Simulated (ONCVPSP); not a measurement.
Plane-wave convergence, ONCV potential for curium (Cm)

```json
{
 "Element": "curium (Cm)",
 "Generator": "ONCVPSP 4.0.1",
 "Type": "optimised norm-conserving Vanderbilt (ONCV)",
 "Functional": "PBE",
 "Relativity": "fully relativistic",
 "Frozen core": "[Xe] 4f14 5d10",
 "Valence charge": "18",
 "Reference configuration": "5f7 6s2 6p6 6d1 7s1.5 (charge +0.5)",
 "Partial waves": "6s+7s: rc 2.35 bohr, ncon 4, nbas 7, qcut 5.4 1/bohr, 2 projectors; 6p: rc 1.80 bohr, ncon 4, nbas 8, qcut 4.4 1/bohr, 3 projectors, debl 2.7 Ha; 6d: rc 3.20 bohr, ncon 4, nbas 9, qcut 4.9 1/bohr, 3 projectors, debl 1.6 Ha; 5f: rc 1.25 bohr, ncon 4, nbas 8, qcut 15.6 1/bohr, 3 projectors, debl 1.4 Ha",
 "Local potential": "polynomial inside 1.25 bohr (lpopt 5, dvloc0 0 Ha)",
 "Core correction": "Teter function fitted to the true core (icmod 2), fcfact 0.25"
}
```

Open shells are filled in proportion to 2j + 1.

**Question.** For each optimised wave give the share of its norm inside rc, the residual kinetic energy above qcut (Ha) and the cutoffs (Ha) for errors of 10, 1, 0.1 and 0.01 mHa per electron.

**Answer.**

```
               wave  norm inside rc  residual KE  10 mHa  1 mHa  0.1 mHa  0.01 mHa
                 6s           0.977      1.5e-06     6.8    9.8     11.7      13.6
                 7s           0.112      6.0e-06     5.6    9.7     12.2      14.3
           6p j=3/2           0.576      6.4e-03     8.6   37.9     62.3      79.9
p projector 2 j=3/2           0.079      8.3e-03     9.2   20.7     43.6      65.9
p projector 3 j=3/2           0.072      5.6e-02    13.1   38.4     95.1     109.0
           6p j=1/2           0.754      4.8e-03     5.7   39.8     63.3      84.0
p projector 2 j=1/2           0.083      6.4e-03     6.5   22.6     64.2      78.6
p projector 3 j=1/2           0.096      3.5e-02    13.3   28.5     66.7     102.0
           6d j=5/2           0.620      2.7e-09     4.0    5.8      7.2       8.6
d projector 2 j=5/2           0.291      2.4e-06     5.2    7.0      8.6      10.2
d projector 3 j=5/2           0.149      1.5e-05     5.9    7.7      9.3      13.7
           6d j=3/2           0.681      1.1e-08     4.5    6.3      7.9       9.1
d projector 2 j=3/2           0.304      1.6e-06     5.7    7.6      8.7       9.7
d projector 3 j=3/2           0.151      8.2e-06     6.3    8.3     10.0      12.2
           5f j=7/2           0.590      2.5e-08    60.8   75.9     88.7      99.2
f projector 2 j=7/2           0.099      6.5e-09    52.8   69.9     84.4      96.3
f projector 3 j=7/2           0.062      2.9e-08    54.1   71.8     86.9      99.5
           5f j=5/2           0.615      2.5e-08    62.0   77.0     89.6      99.9
f projector 2 j=5/2           0.096      6.8e-09    53.7   70.7     85.0      96.8
f projector 3 j=5/2           0.060      2.6e-08    55.1   72.6     87.4      99.7
```

The occupied waves need 77 Ha and 90 Ha for 1 and 0.1 mHa. Note: ghosts flagged at negative energy: s at -114.1 eV; GHOST(+) flagged for d5/2 at 147.4 eV, d3/2 at 154.1 eV, p3/2 at 175.0 eV, p1/2 at 289.9 eV. A true bound ghost makes a file unfit for plane-wave use.

The ONCVPSP run behind this took 22 s of wall time on one thread (processor not recorded).
